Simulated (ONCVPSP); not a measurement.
**Building the ONCV potential for Ac (Z = 89) (PBE, scalar-relativistic).**

ONCVPSP 4.0.1 was run on this input:

```
# ATOM AND REFERENCE CONFIGURATION
# atsym  z   nc   nv     iexc    psfile
  Ac 89.00   13    4        4      upf
#
#   n    l    f
    1    0    2.00
    2    0    2.00
    2    1    6.00
    3    0    2.00
    3    1    6.00
    3    2   10.00
    4    0    2.00
    4    1    6.00
    4    2   10.00
    4    3   14.00
    5    0    2.00
    5    1    6.00
    5    2   10.00
    6    0    2.00
    6    1    6.00
    6    2    1.00
    7    0    1.00
#
# PSEUDOPOTENTIAL AND OPTIMIZATION
# lmax
    3
#
#   l,   rc,      ep,       ncon, nbas, qcut
    0    2.75    0.00    3    8    4.10
    1    1.90    0.00    3    8    4.50
    2    4.00    0.00    4    8    4.70
    3    3.45    0.02    4    8    3.40
#
# LOCAL POTENTIAL
# lloc, lpopt,  rc(5),   dvloc0
    4    4    1.45    0.00
#
# VANDERBILT-KLEINMAN-BYLANDER PROJECTORs
# l, nproj, debl
    0    2    0.90
    1    1    1.20
    2    1    3.40
    3    2    2.10
#
# MODEL CORE CHARGE
# icmod, fcfact, rcfact
    3    6.00    1.40
#
# LOG DERIVATIVE ANALYSIS
# epsh1, epsh2, depsh
   -3.00    5.00    0.02
#
# OUTPUT GRID
# rlmax, drl
    6.00    0.01
#
# TEST CONFIGURATIONS
# ncnf
    4
# nvcnf
#   n    l    f
    4
    6    0    2.00
    6    1    6.00
    6    2    1.00
    7    0    2.00
#
    4
    6    0    2.00
    6    1    6.00
    6    2    1.00
    7    0    0.00
#
    4
    6    0    2.00
    6    1    6.00
    6    2    0.00
    7    0    0.00
#
    5
    6    0    2.00
    6    1    6.00
    6    2    1.00
    7    0    0.00
    5    3    1.00
#
```

Command:

```bash
oncvpsp.x < Ac.dat > Ac.out
```

Output (shortened: citation, most of the input echo, consistency checks and plot data are left out):

```
ONCVPSP  (Optimized Norm-Conservinng Vanderbilt PSeudopotential)
scalar-relativistic version 4.0.1

#   n    l    f        energy (Ha)
    1    0    2.00    -3.9369744E+03
    2    0    2.00    -7.2696092E+02
    2    1    6.00    -6.1017720E+02
    3    0    2.00    -1.8144124E+02
    3    1    6.00    -1.4875268E+02
    3    2   10.00    -1.1902523E+02
    4    0    2.00    -4.5245513E+01
    4    1    6.00    -3.4559392E+01
    4    2   10.00    -2.3338528E+01
    4    3   14.00    -1.1266931E+01
    5    0    2.00    -9.8710947E+00
    5    1    6.00    -6.6498399E+00
    5    2   10.00    -3.1581361E+00
    6    0    2.00    -1.7040778E+00
    6    1    6.00    -9.5085297E-01
    6    2    1.00    -2.7369279E-01
    7    0    1.00    -3.1870128E-01

Reference configufation results
  iterations    23
  all-electron total energy (Ha)   -2.57036466D+04

Begin loop to  construct optimized pseudo wave functions
and semi-local pseudopoentials for all angular momenta

Calculating optimized projector #   1

 for l=   0

    Fraction of norm inside rc  0.975190
    Optimizing pswf for qcut=   4.10 a_B^-1,  ecut=   8.43 Ha
    Residual kinetic energy error=  3.29D-06 Ha

    Energy error per electron        Cutoff
         Ha          eV             Ha
         0.01000     0.27211        1.93
         0.00100     0.02721        5.12
         0.00010     0.00272        6.62
         0.00001     0.00027        7.76

Calculating optimized projector #   2

 for l=   0

    Fraction of norm inside rc  0.138743
    Optimizing pswf for qcut=   4.10 a_B^-1,  ecut=   8.43 Ha
    Residual kinetic energy error=  1.10D-05 Ha

    Energy error per electron        Cutoff
         Ha          eV             Ha
         0.01000     0.27211        1.90
         0.00100     0.02721        5.44
         0.00010     0.00272        7.06
         0.00001     0.00027        9.40

Calculating optimized projector #   1

 for l=   1

    Fraction of norm inside rc  0.498342
    Optimizing pswf for qcut=   4.50 a_B^-1,  ecut=  10.12 Ha
    Residual kinetic energy error=  8.85D-04 Ha

    Energy error per electron        Cutoff
         Ha          eV             Ha
         0.01000     0.27211        6.83
         0.00100     0.02721        9.96
         0.00010     0.00272       53.04
         0.00001     0.00027       87.23

Calculating optimized projector #   1

 for l=   2

    Fraction of norm inside rc  0.777253
    Optimizing pswf for qcut=   4.70 a_B^-1,  ecut=  11.06 Ha
    Residual kinetic energy error=  1.22D-09 Ha

    Energy error per electron        Cutoff
         Ha          eV             Ha
         0.01000     0.27211        2.95
         0.00100     0.02721        4.25
         0.00010     0.00272        5.44
         0.00001     0.00027        6.55

WARNING wellstate: localized bound state found for n= 5 l= 3
WARNING this state with energy -0.20564628
WARNING will be used for the first projector

   Wellstate for l =  3  n =  8
     eigenvalue =   1.8944
     asymptotic potential =   2.3944
     half-point radius =  5.4072

Calculating optimized projector #   1

 for l=   3

    Fraction of norm inside rc  0.913986
    Optimizing pswf for qcut=   3.40 a_B^-1,  ecut=   5.78 Ha
    Residual kinetic energy error=  1.94D-02 Ha

    Energy error per electron        Cutoff
         Ha          eV             Ha
         0.01000     0.27211        7.94
         0.00100     0.02721       21.45
         0.00010     0.00272       25.53
         0.00001     0.00027       38.56

Calculating optimized projector #   2

 for l=   3

    Fraction of norm inside rc  0.245599
    Optimizing pswf for qcut=   3.40 a_B^-1,  ecut=   5.78 Ha
    Residual kinetic energy error=  5.17D-01 Ha

    Energy error per electron        Cutoff
         Ha          eV             Ha
         0.01000     0.27211       26.25
         0.00100     0.02721       30.70
         0.00010     0.00272       40.23
         0.00001     0.00027       62.66

Construct Vanderbilt / Kleinmman-Bylander projectors

B matrix Hermiticity error, ll=   0
   1   2    1.2760E-04

  Orthonormal projector coefficients  6.1630E+00  9.8745E-01

B matrix Hermiticity error, ll=   3
   1   2    1.6978E-04

  Orthonormal projector coefficients -6.3471E+00 -1.9973E+00

Model core correction analysis
  based on d2Exc/dn_idn_j

d2excae - all-electron derivatives

   -2.395776D-02   -1.917002D-02   -5.862993D-03   -2.076140D-03
   -1.916994D-02   -2.099779D-02   -1.159348D-02   -4.386530D-03
   -5.862486D-03   -1.159283D-02   -2.025354D-02   -2.011088D-02
   -2.075065D-03   -4.383301D-03   -2.011222D-02   -2.955838D-02

d2excps - pseudofunction derivatives with no core correction

   -4.193910D-02   -2.275003D-02   -7.049713D-03   -4.588045D-03
   -2.275047D-02   -2.362656D-02   -1.230794D-02   -4.844237D-03
   -7.049309D-03   -1.230724D-02   -2.010729D-02   -2.027640D-02
   -4.589400D-03   -4.840959D-03   -2.027771D-02   -2.993801D-02

rms 2nd derivative error    4.828200E-03

rmatch, rhocmatch    1.4151    2.3237

Teter function model core charge with specified parameters

d2excps - pseudofunction derivatives with core correction

   -2.011675D-02   -1.510705D-02   -5.699575D-03   -2.245863D-03
   -1.510681D-02   -1.885903D-02   -1.129472D-02   -4.298257D-03
   -5.699143D-03   -1.129420D-02   -1.964405D-02   -2.002698D-02
   -2.244825D-03   -4.295053D-03   -2.002812D-02   -2.947878D-02

rms 2nd derivative error    1.820737E-03

Pseudoatom total energy  -29.893763

Diagnostic tests using Vanderbilt-Kleinman-Bylander pseudopotentials
  1 or more projectors used as specified by nproj input data

   l    rcore       rmatch      e in        delta e   norm test  slope test

   0   2.7653860   2.8493491  -1.7040778   0.0000066   1.0001374   1.0001319
   0   2.7653860   2.8493491  -0.3187013   0.0000056   1.0000479   0.9999852

   1   1.9084507   1.9663954  -0.9508530   0.0000783   1.0000040   1.0003630

   2   4.0071035   4.1287678  -0.2736928  -0.0000001   0.9999994   1.0000025

   3   3.4504921   3.5552566  -0.2056463  -0.0000014   1.0002910   1.0002860
   3   3.4504921   3.5552566   1.8943537   0.0000138   0.9997469   0.9997469

 Testing for bound ghosts
   n   l    E NL Schr. Eq   E Basis Diag.   E Cutoff

   1   0       -1.704071       -1.704076     34.71
   2   0       -0.318696       -0.314593     34.71

   2   1       -0.950775       -0.950405     60.80

   3   2       -0.273693       -0.273661     16.11

   4   3       -0.205648       -0.205579     32.71

 Testing for highly-localized positive-energy ghosts
       l    <radius>/rc     E Basis Diag.   E Cutoff

       0        0.276600        0.148975     34.71  WARNING - GHOST(+)

       1        0.905403        0.501907     60.80  WARNING - GHOST(+)

Test configuration 0

   n   l     f        eae           eps        diff
   1   0  2.0000-3936.97444227
   2   0  2.0000 -726.96091656
   2   1  6.0000 -610.17719622
   3   0  2.0000 -181.44124361
   3   1  6.0000 -148.75267554
   3   2 10.0000 -119.02522792
   4   0  2.0000  -45.24551349
   4   1  6.0000  -34.55939204
   4   2 10.0000  -23.33852785
   4   3 14.0000  -11.26693063
   5   0  2.0000   -9.87109469
   5   1  6.0000   -6.64983989
   5   2 10.0000   -3.15813610
   6   0  2.0000   -1.70407783   -1.70407120    6.63D-06
   6   1  6.0000   -0.95085297   -0.95077471    7.83D-05
   6   2  1.0000   -0.27369279   -0.27369293   -1.45D-07
   7   0  1.0000   -0.31870128   -0.31869564    5.63D-06

    Total energies and differences
      AE_ref= -2.57036466D+04  AE_tst= -2.57036466D+04  dif=  0.00D+00
      PS_ref= -2.98937625D+01  PS_tst= -2.98937625D+01  dif=  2.49D-14
      PSP excitation error= -2.49D-14

Test configuration 1

   n   l     f        eae           eps        diff
   1   0  2.0000-3936.75964276
   2   0  2.0000 -726.74668647
   2   1  6.0000 -609.96296862
   3   0  2.0000 -181.22699204
   3   1  6.0000 -148.53842503
   3   2 10.0000 -118.81100840
   4   0  2.0000  -45.03128508
   4   1  6.0000  -34.34518221
   4   2 10.0000  -23.12434158
   4   3 14.0000  -11.05274549
   5   0  2.0000   -9.65715540
   5   1  6.0000   -6.43603385
   5   2 10.0000   -2.94468589
   6   0  2.0000   -1.49158693   -1.49076528    8.22D-04
   6   1  6.0000   -0.73944880   -0.73976335   -3.15D-04
   6   2  1.0000   -0.08277037   -0.08301639   -2.46D-04
   7   0  2.0000   -0.14497874   -0.14487962    9.91D-05

    Total energies and differences
      AE_ref= -2.57036466D+04  AE_tst= -2.57038766D+04  dif= -2.30D-01
      PS_ref= -2.98937625D+01  PS_tst= -3.01237992D+01  dif= -2.30D-01
      PSP excitation error=  2.38D-06

Test configuration 2

   n   l     f        eae           eps        diff
   1   0  2.0000-3937.22573634
   2   0  2.0000 -727.21147405
   2   1  6.0000 -610.42774363
   3   0  2.0000 -181.69177052
   3   1  6.0000 -149.00319744
   3   2 10.0000 -119.27572272
   4   0  2.0000  -45.49592035
   4   1  6.0000  -34.80975974
   4   2 10.0000  -23.58885545
   4   3 14.0000  -11.51725124
   5   0  2.0000  -10.12084807
   5   1  6.0000   -6.89931924
   5   2 10.0000   -3.40697541
   6   0  2.0000   -1.95050922   -1.95194849   -1.44D-03
   6   1  6.0000   -1.19388860   -1.19335827    5.30D-04
   6   2  1.0000   -0.49092224   -0.49069774    2.24D-04

    Total energies and differences
      AE_ref= -2.57036466D+04  AE_tst= -2.57032332D+04  dif=  4.13D-01
      PS_ref= -2.98937625D+01  PS_tst= -2.94800835D+01  dif=  4.14D-01
      PSP excitation error= -2.55D-04

Test configuration 3

   n   l     f        eae           eps        diff
   1   0  2.0000-3937.57159151
   2   0  2.0000 -727.55922274
   2   1  6.0000 -610.77544247
   3   0  2.0000 -182.03874715
   3   1  6.0000 -149.35014021
   3   2 10.0000 -119.62291223
   4   0  2.0000  -45.84196949
   4   1  6.0000  -35.15570748
   4   2 10.0000  -23.93477653
   4   3 14.0000  -11.86311063
   5   0  2.0000  -10.46478322
   5   1  6.0000   -7.24259914
   5   2 10.0000   -3.74936610
   6   0  2.0000   -2.28494528   -2.28572164   -7.76D-04
   6   1  6.0000   -1.51564685   -1.51603445   -3.88D-04

    Total energies and differences
      AE_ref= -2.57036466D+04  AE_tst= -2.57026055D+04  dif=  1.04D+00
      PS_ref= -2.98937625D+01  PS_tst= -2.88518007D+01  dif=  1.04D+00
      PSP excitation error= -8.38D-04

Test configuration 4

   n   l     f        eae           eps        diff
   1   0  2.0000-3936.83578673
   2   0  2.0000 -726.81501533
   2   1  6.0000 -610.03184993
   3   0  2.0000 -181.28753197
   3   1  6.0000 -148.59900522
   3   2 10.0000 -118.87194669
   4   0  2.0000  -45.09265318
   4   1  6.0000  -34.40671318
   4   2 10.0000  -23.18578397
   4   3 14.0000  -11.11337984
   5   0  2.0000   -9.71806416
   5   1  6.0000   -6.49872666
   5   2 10.0000   -3.01257283
   6   0  2.0000   -1.59288128   -1.61075376   -1.79D-02
   6   1  6.0000   -0.86073080   -0.86623281   -5.50D-03
   6   2  1.0000   -0.22586275   -0.22092948    4.93D-03
   5   3  1.0000   -0.11202079   -0.13272874   -2.07D-02

    Total energies and differences
      AE_ref= -2.57036466D+04  AE_tst= -2.57035008D+04  dif=  1.46D-01
      PS_ref= -2.98937625D+01  PS_tst= -2.97626184D+01  dif=  1.31D-01
      PSP excitation error=  1.47D-02
```

The run took about 5.3 s on one core of a shared server CPU.
